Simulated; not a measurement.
The numbers below are computed, except where a source is named.
Effect of the nuclear size on the mendelevium ion Md16+, [Hg] 5f5. Code: a radial shooting solver on a logarithmic mesh with Libxc functionals. Model: Dirac Kohn-Sham, relativistic LDA (MacDonald-Vosko exchange, VWN5 correlation), spin-unpolarised, spherical densities, finite nucleus; open shells are shared between the two j in proportion to 2j + 1; Fermi nuclear charge, rms radius 5.89 fm. The rms radius is varied about that value; shifts are against it.

| rms radius (fm) | total energy shift (eV) | density at nucleus (e/bohr^3) | 1s1/2 shift (meV) | 2s1/2 shift (meV) | 5p1/2 shift (meV) | 6s1/2 shift (meV) | 6p1/2 (empty) shift (meV) | 5f7/2 shift (meV) | 7s1/2 (empty) shift (meV) |
|---|---|---|---|---|---|---|---|---|---|
| 4.7196 | -320 | 1.524e+07 | -119000 | -22200 | -34.5 | -121 | -7.63 | 15.0 | -49.8 |
| 5.6505 | -67.6 | 1.341e+07 | -25200 | -4690 | -7.33 | -25.5 | -1.63 | 3.17 | -10.5 |
| 5.8921 | 0 | 1.302e+07 | 0.000 | 0.000 | 0.000 | 0.000 | 0.000 | 0.000 | 0.000 |
| 6.1042 | 60.0 | 1.27e+07 | 22400 | 4160 | 6.53 | 22.6 | 1.45 | -2.81 | 9.34 |
| 6.9232 | 297 | 1.161e+07 | 111000 | 20600 | 32.5 | 112 | 7.22 | -13.9 | 46.3 |

Slopes of the eigenvalues against <r^2> in GHz/fm^2, as finite differences over the two radii next to the reference (eigenvalue slopes, not the field-shift constants of lines): 1s1/2 2160000, 2s1/2 401000, 5p1/2 628, 6s1/2 2180, 6p1/2 (empty) 139, 5f7/2 -271, 7s1/2 (empty) 901.

Cost: 5 timed runs behind this took 0.24 s of wall time each, on one thread (processor not recorded).
